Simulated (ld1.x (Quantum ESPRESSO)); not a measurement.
**palladium (Pd): excitation energies, all-electron against PAW**

palladium, PAW, made with ld1.x (Quantum ESPRESSO) 7.5 (PBE, scalar-relativistic). Core [Ar] 3d10, reference 4s2 4p6 4d9.75 5s0 5p0 (charge +0.25). Waves: 4s (bound): rcut 1.50, rcutus 1.90 bohr; 5s (bound, empty): rcut 1.50, rcutus 1.90 bohr; 4p (bound): rcut 1.55, rcutus 1.95 bohr; 5p (bound, empty): rcut 1.55, rcutus 1.95 bohr; 4d (bound): rcut 1.45, rcutus 1.85 bohr; 4d channel at 0.05 Ry: rcut 1.45, rcutus 1.85 bohr. Local part: all-electron potential smoothed inside 1.70 bohr (lloc = -1). Core correction: Bessel-smoothed model core, default radius (core density twice the valence density). Augmentation charge: PSQ, inside the norm-conserving radii.

Energies are relative to the spin-unpolarised reference configuration 4s2 4p6 4d9.75 5s0 5p0; without spin polarisation the order of configurations can differ from experiment. Not all tests gave a result: test run stopped at test 4 of 7 (negative rho). The frozen-core shift is the all-electron ΔE with the core orbitals held at their reference shape minus the fully relaxed ΔE.

Its overlap operator is not positive definite in a basis up to 400 Ry (lowest eigenvalue s -0.02, p -29.48), so the file is unfit for use: the generalised eigenproblem breaks down once the basis is large enough, and its test numbers describe a broken file.

```
valence configuration  charge  ΔE all-electron (eV)  error AE − PS (meV)  frozen-core shift (meV)
 4s2 4p6 4d10 5s0 5p0       0                -1.307                 -0.3                     +0.3
  4s2 4p6 4d9 5s0 5p0      +1                 7.809                 -4.8                     -1.1
  4s2 4p6 4d8 5s0 5p0      +2                28.627                  -55                     -2.8
```

A variational frozen-core shift is positive and of second order in the change. This column holds negative values, so the frozen-core run of ld1.x carries numerical noise or an error of first order here, and the column gives no more than the rough size of the effect.

The ghost test of this file was not conclusive.

Run time: the run behind this took 4.6 s on one thread (processor not recorded).
